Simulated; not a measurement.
Geometry optimisation, DFT LDA, scalar-relativistic, plane waves, PAW.

Input file:

```yaml
crystal:
  lattice:
    - [5.727565, 0.0, 0.0]
    - [4.295674, 7.440325, 0.0]
    - [0.0, 0.0, 17.676537]
  atoms:
    - { symbol: Al, position: [0.1666667, 0.1111111, 0.0565722] }
    - { symbol: Al, position: [0.6666667, 0.1111111, 0.0565722] }
    - { symbol: Al, position: [0.1666667, 0.4444444, 0.0565722] }
    - { symbol: Al, position: [0.6666667, 0.4444444, 0.0565722] }
    - { symbol: Al, position: [0.1666667, 0.7777778, 0.0565722] }
    - { symbol: Al, position: [0.6666667, 0.7777778, 0.0565722] }
    - { symbol: Al, position: [-0.1666667, 0.2222222, 0.1888531] }
    - { symbol: Al, position: [0.3333333, 0.2222222, 0.1888531] }
    - { symbol: Al, position: [-0.1666667, 0.5555556, 0.1888531] }
    - { symbol: Al, position: [0.3333333, 0.5555556, 0.1888531] }
    - { symbol: Al, position: [-0.1666667, 0.8888889, 0.1888531] }
    - { symbol: Al, position: [0.3333333, 0.8888889, 0.1888531] }
    - { symbol: Al, position: [0.0, 0.0, 0.321134] }
    - { symbol: Al, position: [0.5, 0.0, 0.321134] }
    - { symbol: Al, position: [0.0, 0.3333333, 0.321134] }
    - { symbol: Al, position: [0.5, 0.3333333, 0.321134] }
    - { symbol: Al, position: [0.0, 0.6666667, 0.321134] }
    - { symbol: Al, position: [0.5, 0.6666667, 0.321134] }
    - { symbol: Si, position: [0.348227, 0.8906594, 0.4885876] }
    - { symbol: H, position: [0.5496209, 0.7100853, 0.4607066] }
    - { symbol: H, position: [0.417663, 1.0247906, 0.4607066] }
    - { symbol: H, position: [0.0776107, 0.9369107, 0.4607066] }
    - { symbol: H, position: [0.348227, 0.8906594, 0.5723144] }
basis:
  ecutwfc: 420.0
kpoints:
  mp_grid: { grid: [4, 3, 1] }
hamiltonian:
  xc: lda
  pseudopotentials: { kind: paw, paw: { folder: soft_1 } }
scf:
  occupations: { method: gaussian, width: 0.05 }
  lower_state_search: "off"
relax:
  f_tol: 0.03
  max_steps: 60
  adjacent_minimum: "off"
  constraints: [{ sites: [0, 1, 2, 3, 4, 5] }]
```

Command:

```bash
$ dft run input.yaml --threads 2 --pin off --max-ram 5120MiB --backend cpu --events-out ev --progress --plain --runs-dir out
```

Where does it end, and by what steps?

The forces met the threshold. The force dipped under the threshold on the way, but the program's further checks kept it going. Limits of this set-up: coarse k mesh, thin slab, slab without dipole correction, no dispersion correction for a molecule that may bind weakly, PAW files made for another functional, a typed lattice constant that wasn't relaxed here. After 8 steps the energy has fallen by 0.190 eV; H22 moved furthest, 0.44 Å.

```csv
step,energy less start (eV),largest force component (eV/Å),accepted
0,0.0000,0.355,yes
1,-0.1657,0.169,yes
2,-0.1815,0.073,yes
3,-0.1862,0.030,yes
4,-0.1874,0.080,yes
5,-0.1885,0.053,yes
6,-0.1896,0.025,yes
7,-0.1896,0.025,yes
8,-0.1900,0.028,yes
```

```xyz
23
Lattice="5.7276 0.0000 0.0000 4.2957 7.4403 0.0000 0.0000 0.0000 17.6765" Properties=species:S:1:pos:R:3
Al 1.432 0.827 1.000
Al 4.296 0.827 1.000
Al 2.864 3.307 1.000
Al 5.728 3.307 1.000
Al 4.296 5.787 1.000
Al 7.159 5.787 1.000
Al -0.001 1.675 3.276
Al 2.865 1.673 3.275
Al 1.430 4.154 3.273
Al 4.293 4.152 3.273
Al 2.864 6.634 3.270
Al 5.727 6.632 3.269
Al 0.000 0.038 5.550
Al 2.865 0.040 5.550
Al 1.430 2.520 5.549
Al 4.295 2.516 5.553
Al 2.865 5.000 5.542
Al 5.726 5.000 5.547
Si 5.794 6.624 8.904
H 5.823 5.227 8.359
H 6.993 7.372 8.399
H 4.548 7.305 8.425
H 5.811 6.584 10.399
```

Whether the end is a true minimum wasn't checked by a vibrational analysis.

Run time: 2 min on 2 threads of Intel(R) Xeon(R) Processor @ 2.50GHz (Skylake/Cascade Lake) (shared host), peak memory 0.87 GiB.
